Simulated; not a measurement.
Starting geometry of a relaxation: Cl2H2O2Si2 (intended: SMILES Cl[Si@H]1O[Si@H](Cl)O1), every atom displaced at random, sigma 0.30 A.

```xyz
8

Cl     2.5517     1.2132    -1.3067
Si     1.2759     0.4145     0.3322
O     -0.5698     0.6653    -0.0243
Si    -1.1235    -0.8551    -0.2751
Cl    -2.4648    -0.9097     0.8800
O      0.4682    -0.6730    -0.0653
H      1.5853     0.7752     2.2481
H     -1.7229    -0.6305    -1.7889
```
Charge 0, spin multiplicity 1.

Describe the outcome of relaxing it with PBE0/def2-TZVP, restricted.

After 9 energy evaluations the energy has fallen by 264.2 kcal/mol and the intended bonds are there. Against the start: Newly counted as bonds: Si2–H7 (1.97 → 1.47 Å). The end point (C2h): minimum.

Final geometry:
Distances (Å): Cl1–Si2 2.024, Si2–O3 1.667, Si2–O6 1.667, Si2–H7 1.468, O3–Si4 1.667, Si4–Cl5 2.024, Si4–O6 1.667, Si4–H8 1.468; angles (°): Cl1–Si2–O3 113.6, Cl1–Si2–O6 113.6, Cl1–Si2–H7 108.3, O3–Si2–O6 90.1, O3–Si2–H7 115.3, O6–Si2–H7 115.3, Si2–O3–Si4 89.9, O3–Si4–Cl5 113.6, O3–Si4–O6 90.1, O3–Si4–H8 115.3, Cl5–Si4–O6 113.6, Cl5–Si4–H8 108.3, O6–Si4–H8 115.3, Si2–O6–Si4 89.9.

Bonds are judged by distance (1.2 times the sum of covalent radii, 1.32 for bridging hydrogen, 1.5 where pieces are held stiffly; atoms across a flat four-ring of two O, N, S or halogen bridges, and doubly bridged s-block atoms, are not joined).
